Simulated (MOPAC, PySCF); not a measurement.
[Ti(OCH3)4], neutral singlet in the gas phase. 

Cartesian coordinates (Å):
```xyz
21

Ti    -0.0489    -1.1261    -1.3844
O     -0.4465    -2.6395    -0.4854
C     -1.5465    -3.3015     0.0743
H     -2.4974    -2.7447    -0.1010
H     -1.4163    -3.4214     1.1750
H     -1.6576    -4.3204    -0.3641
O     -1.5799    -0.2700    -1.7654
C     -2.3379     0.8139    -2.2068
H     -1.9490     1.7773    -1.8005
H     -3.3973     0.7102    -1.8761
H     -2.3362     0.8844    -3.3199
O      0.9927    -0.0834    -0.3553
C      1.5937     0.0804     0.8969
H      1.5246    -0.8479     1.5111
H      1.1077     0.9073     1.4652
H      2.6717     0.3386     0.7830
O      0.8799    -1.5088    -2.8849
C      2.0808    -1.2393    -3.5469
H      2.6843    -2.1694    -3.6683
H      2.7029    -0.4979    -2.9907
H      1.8891    -0.8286    -4.5659
```
Charge 0, multiplicity 1.

All levels are single points at this geometry (BP86-D3(BJ)/def2-SVP); Pople sets use spherical d functions. Orbital energies aren't observables, and empty levels follow the basis.

TPSSh-D3(BJ)/def2-TZVP in PySCF gives HOMO (eV) = -6.71.

Estimate the HOMO (eV) from each of these levels: B3LYP-D3(BJ)/def2-TZVP in PySCF; PBE-D3(BJ)/def2-TZVP in PySCF; B3LYP/3-21G in PySCF; B3LYP/6-311+G** (LANL2DZ on Ti) in PySCF; B3LYP/LANL2DZ in PySCF; M06-2X/6-31G* (LANL2DZ on Ti) in PySCF; SVWN5/6-31G* (LANL2DZ on Ti) in PySCF; HF/3-21G in PySCF; HF/6-31G* (LANL2DZ on Ti) in PySCF; HF/STO-3G in PySCF; PM6 in MOPAC; PM7 in MOPAC.


```
level                                     HOMO (eV)
----------------------------------------  ---------
B3LYP-D3(BJ)/def2-TZVP in PySCF               -7.31
PBE-D3(BJ)/def2-TZVP in PySCF                 -6.02
B3LYP/3-21G in PySCF                          -6.63
B3LYP/6-311+G** (LANL2DZ on Ti) in PySCF      -7.32
B3LYP/LANL2DZ in PySCF                        -7.02
M06-2X/6-31G* (LANL2DZ on Ti) in PySCF        -8.89
SVWN5/6-31G* (LANL2DZ on Ti) in PySCF         -5.88
HF/3-21G in PySCF                            -10.96
HF/6-31G* (LANL2DZ on Ti) in PySCF           -11.35
HF/STO-3G in PySCF                            -8.09
PM6 in MOPAC                                 -10.30
PM7 in MOPAC                                  -9.75
```
